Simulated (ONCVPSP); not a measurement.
## Plane-wave convergence, ONCV potential for Ac

| Property | Result |
| --- | --- |
| Element | Ac |
| Generator | ONCVPSP 4.0.1 |
| Type | optimised norm-conserving Vanderbilt (ONCV) |
| Functional | PBE |
| Relativity | scalar-relativistic |
| Frozen core | [Xe] 4f14 5d10 |
| Valence charge | 11 |
| Reference configuration | 6s2 6p6 6d1 7s2 |
| Partial waves | 6s+7s: rc 3.00 bohr, ncon 4, nbas 7, qcut 4.5 1/bohr, 2 projectors; 6p: rc 2.40 bohr, ncon 4, nbas 8, qcut 5.2 1/bohr, 2 projectors, debl 3.7 Ha; 6d: rc 4.00 bohr, ncon 4, nbas 8, qcut 3.1 1/bohr, 2 projectors, debl 2.8 Ha; f scattering state at 0.14 Ha: rc 4.35 bohr, ncon 4, nbas 7, qcut 2.7 1/bohr, 1 projector |
| Local potential | polynomial inside 1.95 bohr (lpopt 5, dvloc0 0 Ha) |
| Core correction | Teter function, fcfact 3.75, rcfact 1.45 |

In the f channel the program set the typed energies aside and used 0.001 Ha.

Task: For each optimised wave give the share of its norm inside rc, the residual kinetic energy above qcut (Ha) and the cutoffs (Ha) for errors of 10, 1, 0.1 and 0.01 mHa per electron.

Result:

```
         wave  norm inside rc  residual KE  10 mHa  1 mHa  0.1 mHa     0.01 mHa
           6s           0.988      1.8e-07     2.0    5.6      7.1          8.4
           7s           0.161      1.5e-06     1.9    5.9      7.8          9.1
           6p           0.771      8.5e-06     6.6    9.6     11.5         14.2
p projector 2           0.142      3.1e-04     9.1   11.9     21.2         45.1
           6d           0.684      1.4e-05     2.5    3.4      4.2          5.8
d projector 2           0.226      3.6e-03     4.7    5.7     15.3         19.2
f projector 1           0.913      2.1e-02     4.8   10.5     68.0  not reached
```

The occupied waves need 9.6 Ha and 12 Ha for 1 and 0.1 mHa. Note: no bound ghost flagged; GHOST(+) flagged for s at 40.9 eV, p at 161.1 eV. 1 of 4 tests not solved or not reliable.

The ONCVPSP run behind this took 7.6 s of wall time on one thread (processor not recorded).
